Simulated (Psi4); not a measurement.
Approach curve of the dimer CrO3 ··· CO (SMILES [O]=[Cr](=[O])=[O] and [C-]#[O+]). Monomers: optimised at B3LYP-D3(BJ) (def2-TZVP), held rigid. Orientation: lowest of the rigid-body minima from ten starts at GFN2-xTB (searched outside a hard wall at short contacts). Only R, the distance of the centres of mass, is varied, so the lowest point isn't the relaxed dimer. The shortest distances reach bonding range, where SAPT0 and rigid monomers are unreliable.

Levels: PBE/def2-TZVP, counterpoise-corrected (Psi4); PBE-D3(BJ)/def2-TZVP, counterpoise-corrected (Psi4); B3LYP-D3(BJ)/def2-TZVP, counterpoise-corrected (Psi4); wB97X-D/def2-TZVP, counterpoise-corrected (Psi4).

Interaction energies in kJ/mol; the last columns give the difference from wB97X-D:

| R / Å | PBE/def2-TZVP | PBE-D3(BJ)/def2-TZVP | B3LYP-D3(BJ)/def2-TZVP | wB97X-D/def2-TZVP | PBE/def2-TZVP − wB97X-D/def2-TZVP | PBE-D3(BJ)/def2-TZVP − wB97X-D/def2-TZVP | B3LYP-D3(BJ)/def2-TZVP − wB97X-D/def2-TZVP |
|---|---|---|---|---|---|---|---|
| 2.67 | -100.31 | -106.76 | -91.67 | -84.35 | -15.96 | -22.42 | -7.32 |
| 2.88 | -105.88 | -111.94 | -101.00 | -93.11 | -12.77 | -18.83 | -7.89 |
| 3.05 | -92.39 | -98.17 | -89.90 | -81.96 | -10.43 | -16.21 | -7.94 |
| 3.40 | -58.97 | -64.64 | -60.75 | -52.58 | -6.39 | -12.05 | -8.17 |
| 3.65 | -41.03 | -46.07 | -43.73 | -36.92 | -4.11 | -9.16 | -6.82 |
| 4.20 | -18.63 | -22.17 | -21.17 | -17.71 | -0.92 | -4.46 | -3.46 |
| 4.86 | -7.92 | -9.89 | -9.22 | -7.90 | -0.01 | -1.99 | -1.32 |
| 5.87 | -2.76 | -3.44 | -3.13 | -2.86 | 0.09 | -0.58 | -0.27 |
| 7.14 | -1.04 | -1.23 | -1.13 | -1.05 | 0.01 | -0.18 | -0.08 |

PBE/def2-TZVP is furthest from wB97X-D/def2-TZVP at 2.67 (-15.96 kJ/mol, below); its mean absolute difference over the points is 5.63 kJ/mol.

PBE-D3(BJ)/def2-TZVP is furthest from wB97X-D/def2-TZVP at 2.67 (-22.42 kJ/mol, below); its mean absolute difference over the points is 9.54 kJ/mol.

B3LYP-D3(BJ)/def2-TZVP is furthest from wB97X-D/def2-TZVP at 3.40 (-8.17 kJ/mol, below); its mean absolute difference over the points is 4.81 kJ/mol.
